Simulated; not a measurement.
Reactions of C₃H₄F₂Si, SMILES `C#C[Si](C)(F)F`.

Calculated with an electronic-structure code (gas phase, PBE0-D4/def2-TZVP geometries, no zero-point term in ΔE). CBS: MP2 limit from def2 TZ/QZ plus the TZ coupled-cluster correction, frozen cores. This one scheme is used for every species, atoms too. For atomizations the MP2-based limit and the directly extrapolated one differ by several kJ/mol either way, and by 10 to 25 for some Ge, Se and Sn compounds, so smaller differences from it don't rank the levels. Open shells (•) are unrestricted, without spin–orbit coupling. Spin–orbit coupling would lower the free atoms: a little for C, F, Si. Bonds to Ga, Se, Ti are less sure, by a few kJ/mol each and by 10 to 20 or more in all where they break to atoms, as the def2 sets lack core-valence functions. Scalar relativity is left out up to krypton. One conformer a species, not always the lowest.

```
                                                                                     reaction  CCSD(T)/CBS(def2) (kJ/mol)
                                     `C#C[Si](C)(F)F` + `CC(N)O` → `CNC(C)O` + `C#C[SiH](F)F`                          92
                                                         `C#C[Si](C)(F)F` → `C=C=C(F)[SiH2]F`                         331
                                         `C#C[Si](C)(F)F` + HCl → `C[Si](F)(F)Cl` + acetylene                         -64
                                                  `C#C[Si](C)(F)F` → 3 C• + 2 F• + 4 H• + Si•                           ?
                                    `C#C[Si](C)(F)F` + `C=COCC` → `CCO[Si](C)(F)F` + `C#CC=C`                        -118
                            `C#C[Si](C)(F)F` + `BC[O][GaH2]` → `C#C[Si](F)(F)[GaH2]` + `BCOC`                         165
`C#C[Si](C)(F)F` + `C[O][Ti]([F])([Cl])[SeH]` → `C#C[Si](C)(F)Cl` + `C[O][Ti]([F])([F])[SeH]`                           ?
                                                 `C#C[Si](C)(F)F` → `[CH3]`• + `C#C[Si](F)F`•                         438
                                             `C#C[Si](C)(F)F` + HCl → `C#C[Si](C)(F)Cl` + H–F                          48
                      `C#C[Si](C)(F)F` + `[CH3][AlH][OH]` → `C#C[O][AlH][CH3]` + `C[SiH](F)F`                           ?
```

Fill in the missing values. (An estimate is asked.)

The program gave: `C#C[Si](C)(F)F` → 3 C• + 2 F• + 4 H• + Si•: +4411.5 kJ/mol; `C#C[Si](C)(F)F` + `C[O][Ti]([F])([Cl])[SeH]` → `C#C[Si](C)(F)Cl` + `C[O][Ti]([F])([F])[SeH]`: +43.4 kJ/mol; `C#C[Si](C)(F)F` + `[CH3][AlH][OH]` → `C#C[O][AlH][CH3]` + `C[SiH](F)F`: +126.6 kJ/mol.

Largest T1 diagnostic: 0.023, for `C[O][Ti]([F])([Cl])[SeH]`.

Wall-clock times of runs on species here (2 to 15 atoms): PBE0-D4/def2-TZVP relaxation (23 runs), 0.65 s to 1.7 min each on 2 to 4 threads, plus one NVIDIA H100 GPU for 3 of the runs; PBE0-D4/def2-TZVP vibrational analysis (19 runs), 1.2 s to 3.7 min each on 2 to 4 threads. They ran on various AMD EPYC, Arm Neoverse and Intel Xeon processors (where recorded). Some hosts and some GPUs were shared with other jobs. The program was a development build.
